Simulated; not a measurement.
One composition, many first guesses: C4H12Si, drawn as CC[C@@H](C)[SiH3]. Multiplicity 1 throughout.

Atoms are numbered as in this geometry, which each start damages in one way:

```xyz
17

C     -1.8706     0.9443    -0.5480
C     -0.3430     0.8810    -0.5321
C      0.2003    -0.1532     0.4737
C     -0.1285    -1.5930     0.0622
Si     2.0662     0.0396     0.6331
H     -2.2645     1.1019     0.4785
H     -2.2992     0.0126    -0.9715
H     -2.1977     1.7928    -1.1853
H      0.0309     1.8915    -0.2556
H      0.0248     0.6521    -1.5565
H     -0.2345     0.0430     1.4778
H      0.3348    -2.3117     0.7717
H      0.2476    -1.8060    -0.9616
H     -1.2241    -1.7651     0.0883
H      2.5770    -0.9226     1.6206
H      2.3827     1.4056     1.0755
H      2.6979    -0.2127    -0.6706
```
Charge 0, spin multiplicity 1.

A. positions of C4 and Si5 exchanged
B. all coordinates scaled by 0.85
C. positions of C2 and Si5 exchanged
D. bond C4-H13 stretched by 0.5 A
E. all coordinates scaled by 1.40

Task: Which starts end as the molecule drawn (same bond graph) with PBE/def2-TZVP, restricted?

Result: A, B, D, E. A has the same bond graph but is the mirror image of the molecule drawn, since exchanging methyl and silyl inverts the stereocentre C3. The others end as: C → C[SiH2]C(C)C.

|  | first stationary point | ΔE (kcal/mol) |
|---|---|---|
| A | minimum | 10.6 |
| B | minimum | 10.6 |
| C | minimum | 0.0 |
| D | minimum | 10.6 |
| E | minimum | 10.6 |

ΔE is the electronic energy of the final structure above the lowest one found. Bonds are judged by distance (1.2 times the sum of covalent radii, 1.32 for bridging hydrogen, 1.5 where pieces are held stiffly; atoms across a flat four-ring of two O, N, S or halogen bridges, and doubly bridged s-block atoms, are not joined). A few starts can't show that the lowest structure is among them.
